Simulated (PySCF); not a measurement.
PySCF input for Al(H)(F)2(SH2) (AlF₂H₃S), SMILES S.[F][AlH][F] (of its parts, which are bonded in the computed structure), neutral, multiplicity 1, TPSSh-D3(BJ)/def2-SVP. Geometry optimised at TPSSh-D3(BJ)/def2-SVP.

```python
import numpy as np
from pyscf import gto, scf, dft, df
from pyscf.hessian import thermo

mol = gto.M(
    atom='''
    Al    0.82001435    0.46206348   -0.00000000
    H     1.02669861    2.01812414   -0.00000000
    F     1.05096214   -0.41204059    1.41650010
    F     1.05096213   -0.41204059   -1.41650010
    S    -1.71639372    0.06809762    0.00000000
    H    -1.57095204   -0.84889034    0.98558505
    H    -1.57095205   -0.84889034   -0.98558504
    ''',
    basis='def2-SVP',
    charge=0,
    spin=0,
    max_memory=1600,
    verbose=3,
)
mf = dft.RKS(mol, xc='tpssh').density_fit(auxbasis='def2-universal-jkfit')
mf.disp = 'd3bj'
mf.grids.level = 4
mf.conv_tol = 1e-11
mf.max_cycle = 100
mf.kernel()

# [left out here: the lines that compute and print the analytic Hessian (its translational invariance restored by hand, since the grid's response is missing), thermochemistry and intensities]
```

Program output:

```
converged SCF energy = -841.935878207647

WARN: MGGA Hessian is sensitive to dft grids. grids.level 4 may not be dense enough.


WARN: DFTD3 does not support analytical Hessian, using finite difference


WARN: Mole.unit (angstrom) is changed to Bohr

Mode                                 0                   1                   2
Irrep
Freq [cm^-1]                       92.3096            120.7987            152.5440
Reduced mass [au]                   2.9166              1.3896              4.7735
Force const [Dyne/A]                0.0146              0.0119              0.0654
Char temp [K]                     132.8130            173.8024            219.4769
Normal mode                   x     y     z       x     y     z       x     y     z
       0  Al                 0.00 -0.00  0.04   -0.00 -0.00 -0.03    0.02  0.03 -0.00
       1   H                -0.00 -0.00  0.00   -0.00  0.00 -0.06    0.21  0.00 -0.00
       2   F                 0.11  0.02  0.03   -0.06  0.02 -0.01   -0.11  0.00  0.01
       3   F                -0.11 -0.02  0.03    0.06 -0.02 -0.01   -0.11  0.00 -0.01
       4   S                -0.00  0.00 -0.05   -0.00  0.00  0.06    0.09 -0.03  0.00
       5   H                -0.10 -0.26 -0.28    0.19 -0.43 -0.37    0.25 -0.00  0.00
       6   H                 0.10  0.26 -0.28   -0.19  0.43 -0.37    0.25 -0.00 -0.00
Mode                                 3                   4                   5
Irrep
Freq [cm^-1]                      245.5939            251.2450            423.4488
Reduced mass [au]                   9.0153              7.8757              1.3413
Force const [Dyne/A]                0.3204              0.2929              0.1417
Char temp [K]                     353.3550            361.4856            609.2486
Normal mode                   x     y     z       x     y     z       x     y     z
       0  Al                 0.10 -0.06 -0.00   -0.10 -0.08 -0.00    0.04  0.04  0.00
       1   H                 0.18 -0.07 -0.00   -0.21 -0.06 -0.00   -0.11  0.06  0.00
       2   F                -0.03  0.06  0.09    0.01  0.04  0.06   -0.03 -0.01 -0.04
       3   F                -0.03  0.06 -0.09    0.01  0.04 -0.06   -0.03 -0.01  0.04
       4   S                -0.05 -0.02  0.00    0.09  0.02  0.00    0.04 -0.02 -0.00
       5   H                -0.13 -0.03  0.00   -0.15 -0.01  0.01   -0.59 -0.10  0.01
       6   H                -0.13 -0.03 -0.00   -0.15 -0.01 -0.01   -0.59 -0.10 -0.01
Mode                                 6                   7                   8
Irrep
Freq [cm^-1]                      443.8606            583.0303            671.0405
Reduced mass [au]                   1.0833              1.1512              1.1111
Force const [Dyne/A]                0.1257              0.2306              0.2948
Char temp [K]                     638.6166            838.8508            965.4779
Normal mode                   x     y     z       x     y     z       x     y     z
       0  Al                -0.00  0.00  0.01    0.06  0.00 -0.00    0.00 -0.00 -0.01
       1   H                -0.00  0.00  0.16   -0.90  0.12 -0.00   -0.00 -0.00  0.94
       2   F                 0.03 -0.00  0.02   -0.02 -0.01  0.02   -0.01  0.04 -0.03
       3   F                -0.03  0.00  0.02   -0.02 -0.01 -0.02    0.01 -0.04 -0.03
       4   S                -0.00  0.00 -0.03   -0.00  0.01  0.00    0.00  0.00  0.01
       5   H                 0.66  0.13 -0.00    0.14  0.02 -0.01   -0.09 -0.02 -0.01
       6   H                -0.66 -0.13 -0.00    0.14  0.02  0.01    0.09  0.02 -0.01
Mode                                 9                  10                  11
Irrep
Freq [cm^-1]                      757.5176            900.1326           1193.3823
Reduced mass [au]                  15.2156             13.2963              1.0381
Force const [Dyne/A]                5.1443              6.3474              0.8710
Char temp [K]                    1089.8991           1295.0905           1717.0114
Normal mode                   x     y     z       x     y     z       x     y     z
       0  Al                 0.03 -0.10  0.00    0.00 -0.00 -0.14    0.00 -0.00 -0.00
       1   H                -0.05 -0.10 -0.00    0.00 -0.00  0.16   -0.02 -0.00  0.00
       2   F                -0.02  0.07 -0.11    0.02 -0.05  0.09    0.00  0.00 -0.00
       3   F                -0.02  0.07  0.11   -0.02  0.05  0.09    0.00  0.00  0.00
       4   S                 0.00  0.00 -0.00   -0.00  0.00  0.00    0.00 -0.03  0.00
       5   H                 0.06  0.00 -0.01   -0.06 -0.02 -0.01   -0.06  0.50  0.48
       6   H                 0.06  0.00  0.01    0.06  0.02 -0.01   -0.06  0.50 -0.48
Mode                                12                  13                  14
Irrep
Freq [cm^-1]                     2018.6242           2677.7748           2699.3930
Reduced mass [au]                   1.0445              1.0354              1.0401
Force const [Dyne/A]                2.5077              4.3742              4.4653
Char temp [K]                    2904.3508           3852.7217           3883.8255
Normal mode                   x     y     z       x     y     z       x     y     z
       0  Al                -0.00 -0.04 -0.00    0.00  0.00 -0.00    0.00  0.00  0.00
       1   H                 0.13  0.97  0.00   -0.00 -0.00 -0.00    0.00  0.00 -0.00
       2   F                -0.00  0.00 -0.00   -0.00  0.00 -0.00    0.00 -0.00  0.00
       3   F                -0.00  0.00  0.00   -0.00  0.00  0.00   -0.00  0.00  0.00
       4   S                -0.00 -0.00 -0.00   -0.00  0.03  0.00    0.00 -0.00  0.03
       5   H                 0.00 -0.00  0.00    0.07 -0.46  0.51   -0.07  0.47 -0.50
       6   H                 0.00 -0.00 -0.00    0.07 -0.46 -0.51    0.07 -0.47 -0.50
temperature 298.1500 [K]
pressure 101325.00 [Pa]
Rotational constants [GHz] 5.26851 2.83487 2.11683
Symmetry number 1
Zero-point energy (ZPE) 0.03014 [Eh]   79137.136 [J/mol]
                           tot       elec      trans        rot        vib
Entropy [J/mol/K]       343.963      0.000    166.188    111.804     65.971
Cv [J/mol/K]             89.835      0.000     12.472     12.472     64.892
Cp [J/mol/K]             98.150      0.000     20.786     12.472     64.892
Internal energy [J/mol]                      3718.434   3718.434  89837.181
Internal energy [Eh]   -841.89883  -841.93588
Enthalpy [J/mol]                             6197.391   3718.434  89837.181
Enthalpy [Eh]          -841.89788
Gibbs free energy [J/mol]                  -43351.517 -29616.077  70168.057
Gibbs free energy [Eh] -841.93694
static polarisability / bohr^3: [[38.035  3.147  0.   ]
 [ 3.147 35.517 -0.   ]
 [-0.     0.    33.886]]
largest difference of analytic and finite-field dipole derivatives / e: 0.001091888372755978
mode   freq/cm-1   IR/(km/mol)   Raman/(A^4/amu)   depolarisation
   1       92.31         5.185             0.255            0.750
   2      120.80        17.308             0.331            0.750
   3      152.54        19.673             0.075            0.457
   4      245.59        24.236             0.994            0.364
   5      251.24        70.546             1.882            0.282
   6      423.45         0.492             5.502            0.588
   7      443.86         8.736             7.684            0.750
   8      583.03       340.504            12.363            0.657
   9      671.04        91.645            12.110            0.750
  10      757.52        66.206             5.438            0.047
  11      900.13       157.543             0.006            0.750
  12     1193.38         0.005            18.667            0.737
  13     2018.62       167.275           117.809            0.128
  14     2677.77        13.481           113.969            0.108
  15     2699.39        14.140            72.846            0.750
max |gradient| / (hartree/bohr): 4.6049525035037845e-05
APT charges: [ 1.632  -0.3927 -0.6588 -0.6588 -0.1609  0.1195  0.1195]
```

The run converged.

Cost: around 5 core-minutes (rough).
